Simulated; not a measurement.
A set of 12 reactions (ligand exchange), with CCSD(T)/CBS values in kJ/mol:

```
                                                                          reaction      ΔE
                                            `[SiH3]BS` + CH₃SH → `CSB[SiH3]` + H₂S   -12.4
                               `NB[SiH](F)Cl` + `N=C=O` → `O=C=N[SiH](F)Cl` + `BN`  -115.0
                         `[SiH3][O][InH][SeH]` + H–F → `[F][InH][SeH]` + `O[SiH3]`    -5.7
                        `B[SiH2][GeH2][SiH3]` + HCl → `[SiH3][GeH2][SiH2]Cl` + BH₃   -98.5
                         `C[SiH](F)BN` + `[SH][GeH3]` → `NB[S][GeH3]` + `C[SiH2]F`   -86.7
  `[SiH3][GaH][O][SbH2]` + `N[SiH](O)Cl` → `N[SiH](Cl)O[SiH3]` + `[GaH2][O][SbH2]`   -78.1
`CC(C)(C)[NH][Ge]([F])([F])[F]` + `CNC` → `C[N](C)[Ge]([F])([F])[F]` + `CC(C)(C)N`     5.6
                                       `ClC[SiH]1CC1` + H₂S → `S[SiH]1CC1` + `CCl`   -67.0
                  `C[CH2][Al]([CH3])[Cl]` + CH₃NH₂ → `C[NH][Al]([CH3])[Cl]` + `CC`  -108.1
  `B[SiH2][GeH2][SiH3]` + `[OH][InH][Br]` → `[SiH3][O][InH][Br]` + `B[SiH2][GeH3]`   -84.2
                `C=[C]([GaH2])[SnH3]` + `OC#CO` → `OC#C[O][GaH2]` + `C=[CH][SnH3]`   -76.5
                                `C[SiH2]N[SiH2]O` + HCl → `C[SiH2]N[SiH2]Cl` + H₂O    -6.6
```

Program: an electronic-structure code. Geometries: PBE0-D4/def2-TZVP. ΔE: electronic, gas phase. CCSD(T)/CBS is the MP2 limit (def2-TZVPP, def2-QZVPP) plus CCSD(T) − MP2 in def2-TZVPP, frozen cores. This one scheme is used for every species. DFT in def2-TZVPP. Elements past krypton have def2 core potentials. For Br, Ga, Ge, In, Sb, Se, Sn outer-core shells are correlated without core-valence functions, which leaves a few kJ/mol of doubt a bond. Scalar relativity is left out up to krypton. One conformer a species, not always the lowest.

Problem. Give the mean, mean absolute and largest difference (level minus CCSD(T)/CBS, kJ/mol) for: LDA (SPW92), B97M-V, PBE0-D4, r2SCANh-D4, BHLYP-D4, ωB97M-V, PBE-QIDH, r2SCAN0, BHLYP, CAM-B3LYP, LC-ωPBE, RPA@PBE/def2-TZVPP, CCSD/def2-SVP, CCSD(T)/def2-TZVPP. (Estimate.)

Solution. Computed: 
```tsv
level	mean	mean absolute	largest
LDA (SPW92)	7.0	9.4	24.9
B97M-V	-2.5	5.0	-15.6
PBE0-D4	3.5	6.4	14.7
r2SCANh-D4	-1.3	3.4	-13.0
BHLYP-D4	-5.0	6.2	-13.3
ωB97M-V	-1.5	3.0	-12.5
PBE-QIDH	-1.2	1.9	-5.4
r2SCAN0	-2.2	3.2	-13.0
BHLYP	-6.7	8.8	-18.8
CAM-B3LYP	-4.3	7.2	-21.1
LC-ωPBE	-0.2	4.6	-19.4
RPA@PBE/def2-TZVPP	1.7	3.3	8.4
CCSD/def2-SVP	-0.8	5.4	-10.6
CCSD(T)/def2-TZVPP	0.3	1.9	5.7
```

The largest T1 diagnostic in the set is 0.018, for `N=C=O` (customary mark 0.02).

CCSD(T)/CBS is a level of theory with its own doubt, and the functionals carry their triple-zeta basis error, so these figures describe this set and don't rank the functionals.

Wall times of runs on species here (2 to 19 atoms): PBE0-D4/def2-TZVPP single point (45 runs), 0.15 to 8.5 s each on 2 to 4 threads, plus one NVIDIA H100 GPU for 3 of the runs; r2SCANh-D4/def2-TZVPP single point (45 runs), 0.4 to 12 s each on 2 to 4 threads, plus one NVIDIA H100 GPU for 3 of the runs; CCSD(T)/def2-QZVPP single point (11 runs), 0.75 s to 4.8 min each on 2 to 4 threads, plus one NVIDIA H100 GPU for one of the runs; PBE0-D4/def2-TZVP vibrational analysis (44 runs), 0.8 s to 5.1 min each on 2 to 4 threads, plus one NVIDIA H100 GPU for 3 of the runs. They ran on various AMD EPYC, Arm Neoverse and Intel Xeon processors (where recorded). Some hosts and some GPUs were shared, so the times are rough. The program was a development build.
